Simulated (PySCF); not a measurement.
Several compounds and their computed core spectra got separated.

Method: delta-SCF UKS SCAN, pcX-2 on the ionised atom, pcseg-1 elsewhere, spin-free X2C in PySCF. Geometries: PBE0-D3(BJ)/def2-SVP; isolated species, one conformer each.

Line lists (1s up to Mg, 2p3/2 beyond, nothing for Ge; areas count atoms within a level, one atom standing for each set equivalent by bonding):
1. C 1s: 291.19 (area 1), 293.82 (area 1), 295.35 (area 1) eV; O 1s: 538.18 (area 1), 540.55 (area 1) eV; F 1s: 693.63 eV
2. C 1s: 290.08 (area 1), 291.99 (area 1), 292.09 (area 1), 292.32 (area 1), 292.44 (area 1), 293.03 (area 1) eV; O 1s: 538.18 (area 1), 539.21 (area 1) eV; F 1s: 692.56 eV
3. C 1s: 291.83 eV; N 1s: 404.20 (area 1), 404.56 (area 1) eV
4. P 2p3/2: 136.46 eV

Structures:
A. `C=[N][GeH2][NH2]`
B. `CO[C@@H]1C=COC[C@@H]1F`
C. `[PH2][GeH3]`
D. `C=C(F)C(=O)O`

Which list belongs to which compound?

- 1 = D: no other candidate has these counts of sites. C 1s: 291.19 terminal =CH2 carbon, 293.82 vinylic C–F carbon, 295.35 carboxylic acid carbon; O 1s: 538.18 acid carbonyl oxygen, 540.55 acid hydroxyl oxygen; F 1s: 693.63 vinyl fluorine.
- 2 = B: no other candidate has these counts of sites. C 1s: 290.08 alkene CH carbon, 291.99 methoxy carbon, 292.09 vinylic carbon bearing oxygen, 292.32 sp3 carbon bound to oxygen, 292.44 sp3 carbon bound to oxygen, 293.03 sp3 C–F carbon; O 1s: 538.18 ether oxygen, 539.21 cyclic ether oxygen; F 1s: 692.56 alkyl fluorine.
- 3 = A: no other candidate has this set of levels. C 1s: 291.83 C=N carbon; N 1s: 404.20 C=N nitrogen, 404.56 nitrogen bonded to Ge and 2 H.
- 4 = C: no other candidate has this set of levels. P 2p3/2: 136.46 three-coordinate phosphorus.

2p3/2 and 2p1/2 are the ΔSCF energy of one spin-free 2p hole plus the eigenvalues of a spin–orbit and ligand-field matrix of the shell. 1 of these hole states is spin-contaminated (⟨S²⟩ 0.86, against 0.75; counted from 0.85) and less certain.

Cost: 4 timed runs behind this (inputs of 7 to 18 atoms) needed 4.5 s to 9.8 min of wall time each, on one thread of Arm Neoverse V2 or Intel Xeon at 2.5 GHz (where recorded). Some hosts were shared, so the times are rough.
